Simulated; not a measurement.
The numbers below are computed, except where a source is named.
Problem. Spin polarisation of the 5f12 shell in the fermium ion Fm2+. Start: [Rn] 5f(up 6, down 6); electrons of 5f are moved from spin down to spin up, other shells keep equal spins. Level of theory: scalar-relativistic Kohn-Sham, r2SCAN, spin-polarised, spherical densities, finite nucleus; meta-GGA in the generalised Kohn-Sham scheme; Fermi nuclear charge, rms radius of each element as measured or else 0.836 A^(1/3) + 0.57 fm (a radial shooting solver on a logarithmic mesh with Libxc functionals). Estimate the energy gained and the exchange splitting at a moment of 2 Bohr magnetons.

Solution. At moment 2 the spin-polarisation energy is -0.784 eV and the 5f exchange splitting 1.567 eV, that is 0.784 eV per Bohr magneton; E = -I m^2/4 would give I = 0.784 eV.

Timing: of two timed runs behind this, the shorter took 0.42 s of wall time and the longer 0.44 s, on one thread (processor not recorded).
